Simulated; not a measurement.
Values are calculated unless marked as measured or tabulated.
Task: These are the eigenvalues of the occupied orbitals of an atom or ion with whole-number occupations (eV). Level of theory: Dirac Kohn-Sham, PBE, spin-unpolarised, spherical densities, point nucleus (a radial shooting solver on a logarithmic mesh with Libxc functionals).

orbital  eigenvalue
1s1/2     -98498.67
2s1/2     -17953.01
2p1/2     -17269.85
2p3/2     -14518.10
3s1/2     -4434.364
3p1/2     -4125.563
3p3/2     -3503.146
3d3/2     -3004.006
3d5/2     -2873.761
4s1/2     -1089.518
4p1/2     -953.5963
4p3/2     -797.1373
4d3/2     -577.8119
4d5/2     -548.6749
4f5/2     -262.4107
4f7/2     -255.3674
5s1/2     -243.2807
5p1/2     -194.0728
5p3/2     -161.3133
5d3/2      -90.7790
5d5/2      -86.2970
6s1/2      -61.0202
6p1/2      -47.9075

Which element is it, and in what charge state? The configuration may be excited. Open shells, if any, fill j = l - 1/2 first.

Result: Z = 86, radon, charge +4: Rn4+ in [Hg] 6p2. The list shows which subshells hold electrons but not how many an open one holds; the 1s level, -3619.8 hartree, gives Z - s = 85.1 by -(Z - s)^2/2, which with screening and relativity narrows Z to a few neighbours, and the depths of the outer levels then fix element, charge and occupations together.

Cost: the run behind this took 0.2 s (wall time) on one thread (processor not recorded).
